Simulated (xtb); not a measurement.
xtb input:

```bash
xtb mol.xyz --gfn 2 --ohess tight --chrg 1 --uhf 1
```
mol.xyz:
```
4

Lu    -0.01165339    -0.02937234    -0.03728157
F     -1.60665209    -1.01166646     0.02217519
F      0.00623658     1.76056278    -0.71810766
F      1.60485930    -0.78876968     0.68697831
```

Which total energy does the run end on?

-14.75706 Eh (GFN2-xTB).
